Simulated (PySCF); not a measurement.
C4H5ClSi. Atoms are numbered in the order given.

```xyz
11

C      2.5158     0.7726    -2.0910
C      2.1193    -0.1375    -1.3850
C      1.6280    -1.1826    -0.5498
C      0.4873    -1.0692     0.1712
Si    -0.5623     0.4823     0.1419
Cl    -2.1765     0.1756     1.4216
H      2.8687     1.5724    -2.7144
H      2.2249    -2.1025    -0.5151
H      0.1789    -1.9205     0.7885
H     -1.0971     0.7529    -1.2153
H      0.1944     1.6609     0.6307
```

The structure is a stationary point at TPSSh-D3(BJ)/def2-SVP. The structure was generated by enumeration; whether it is a known compound was not checked. The values are those of a single conformer.

Level of theory: PBE0/def2-TZVP (PySCF).

ESP charges are fitted to the potential on shells at 1.4 to 2.0 van der Waals radii. Atomic charges (e):

```json
[
 {"atom": "C1", "Mulliken": "-0.10", "ESP fit": "-0.53", "meta-Löwdin": "-0.19", "Löwdin": "-0.07", "IAO": "-0.22"},
 {"atom": "C2", "Mulliken": "-0.01", "ESP fit": "0.24", "meta-Löwdin": "-0.04", "Löwdin": "-0.10", "IAO": "-0.04"},
 {"atom": "C3", "Mulliken": "-0.24", "ESP fit": "-0.28", "meta-Löwdin": "-0.09", "Löwdin": "-0.17", "IAO": "-0.13"},
 {"atom": "C4", "Mulliken": "-0.20", "ESP fit": "-0.09", "meta-Löwdin": "-0.35", "Löwdin": "-0.26", "IAO": "-0.43"},
 {"atom": "Si5", "Mulliken": "0.36", "ESP fit": "0.11", "meta-Löwdin": "0.69", "Löwdin": "0.02", "IAO": "0.82"},
 {"atom": "Cl6", "Mulliken": "-0.26", "ESP fit": "-0.14", "meta-Löwdin": "-0.31", "Löwdin": "0.19", "IAO": "-0.33"},
 {"atom": "H7", "Mulliken": "0.19", "ESP fit": "0.35", "meta-Löwdin": "0.18", "Löwdin": "0.13", "IAO": "0.21"},
 {"atom": "H8", "Mulliken": "0.15", "ESP fit": "0.19", "meta-Löwdin": "0.14", "Löwdin": "0.16", "IAO": "0.17"},
 {"atom": "H9", "Mulliken": "0.14", "ESP fit": "0.13", "meta-Löwdin": "0.14", "Löwdin": "0.15", "IAO": "0.17"},
 {"atom": "H10", "Mulliken": "0.00", "ESP fit": "0.01", "meta-Löwdin": "-0.09", "Löwdin": "-0.03", "IAO": "-0.12"},
 {"atom": "H11", "Mulliken": "0.00", "ESP fit": "0.01", "meta-Löwdin": "-0.09", "Löwdin": "-0.02", "IAO": "-0.12"}
]
```

Computed Mayer and Wiberg (Löwdin basis) orders of the bonds:
| bond | Mayer | Wiberg |
|---|---|---|
| C1–C2 | 2.63 | 2.87 |
| C2–C3 | 1.23 | 1.35 |
| C3–C4 | 1.85 | 1.98 |
| C4–Si5 | 0.98 | 1.12 |
| Si5–Cl6 | 1.12 | 1.78 |
| C1–H7 | 0.98 | 0.92 |
| C3–H8 | 0.95 | 0.81 |
| C4–H9 | 0.93 | 0.84 |
| Si5–H10 | 0.93 | 0.93 |
| Si5–H11 | 0.93 | 0.93 |
